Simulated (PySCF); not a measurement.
Isomers of C6H7F3S, one GFN2-xTB conformer each. Single-point energies are computed at PBE0/pcSseg-1 (PySCF, gas phase, no added dispersion term), electronic only.

```tsv
SMILES	GFN2-xTB relative energy (kcal/mol)
FC(F)(F)SC1=CCCC1	5.2
FC(F)(F)[C@]12C[C@](S)(C1)C2	25.2
FC(F)[C@@H]1CC[C@H](F)C1=S	0.0
```

Conformers: `[F:1][C:2]([F:3])([F:4])[S:5][C:6]1=[CH:7][CH2:8][CH2:9][CH2:10]1` with C2–S5–C6–C7 -11°, C6–C7–C8–C9 -12°, C7–C8–C9–C10 19°, C8–C9–C10–C6 -19°, S5–C6–C10–C9 -169°; `[F:1][C:2]([F:3])([F:4])[C@:5]12[CH2:6][C@:7]([SH:8])([CH2:9]1)[CH2:10]2` with C6–C7–S8–H 180°; `[F:1][CH:2]([F:3])[C@@H:4]1[CH2:5][CH2:6][C@H:7]([F:8])[C:9]1=[S:10]` with F1–C2–C4–C5 -72°, C2–C4–C5–C6 -153°, C4–C5–C6–C7 38°, C5–C6–C7–F8 86°, C6–C7–C9–S10 -166°.

Q: What does PBE0/pcSseg-1 give for the same structures?

A: 
```json
{"SMILES": "FC(F)(F)SC1=CCCC1", "PBE0/pcSseg-1 E (Eh)": "-929.79211", "PBE0/pcSseg-1 (kcal/mol)": "0.0", "GFN2-xTB (kcal/mol)": "5.2", "point group": "C1"}
{"SMILES": "FC(F)[C@@H]1CC[C@H](F)C1=S", "PBE0/pcSseg-1 E (Eh)": "-929.78898", "PBE0/pcSseg-1 (kcal/mol)": "2.0", "GFN2-xTB (kcal/mol)": "0.0", "point group": "C1"}
{"SMILES": "FC(F)(F)[C@]12C[C@](S)(C1)C2", "PBE0/pcSseg-1 E (Eh)": "-929.75576", "PBE0/pcSseg-1 (kcal/mol)": "22.8", "GFN2-xTB (kcal/mol)": "25.2", "point group": "Cs"}
```

GFN2-xTB puts FC(F)[C@@H]1CC[C@H](F)C1=S lowest instead; measured from each level's own lowest isomer, the values differ by up to 5.2 kcal/mol (FC(F)(F)SC1=CCCC1: 5.2 against 0.0). As drawn, the lowest has a C=C bond outside aromatic rings, which the highest lacks; the highest has a four-membered ring, an S–H bond and a quaternary carbon, which the lowest lacks. Neighbours under 2.5 kcal/mol apart (FC(F)(F)SC1=CCCC1 and FC(F)[C@@H]1CC[C@H](F)C1=S) can change places with a better method, another conformer or zero-point energy.

Q: Which frontier levels, dipoles and rotational constants go with these structures?

A: 
| SMILES | HOMO (eV, PBE0/pcSseg-1) | LUMO (eV) | dipole (D) | A, B, C (MHz) |
| --- | --- | --- | --- | --- |
| FC(F)(F)SC1=CCCC1 | -6.68 | -0.01 | 2.37 | 2551, 691.4, 611.2 |
| FC(F)[C@@H]1CC[C@H](F)C1=S | -7.00 | -2.93 | 3.21 | 1459, 931.6, 717.8 |
| FC(F)(F)[C@]12C[C@](S)(C1)C2 | -7.16 | 0.33 | 1.62 | 2969, 601.2, 600.1 |

Time and hardware: 3 timed runs behind this (PBE0/pcSseg-1 NMR shielding; inputs of 17 atoms) took 38 s to 1.7 min of wall time each, on one thread of Arm Neoverse N1 (where recorded). Some hosts were shared, so the times are rough.
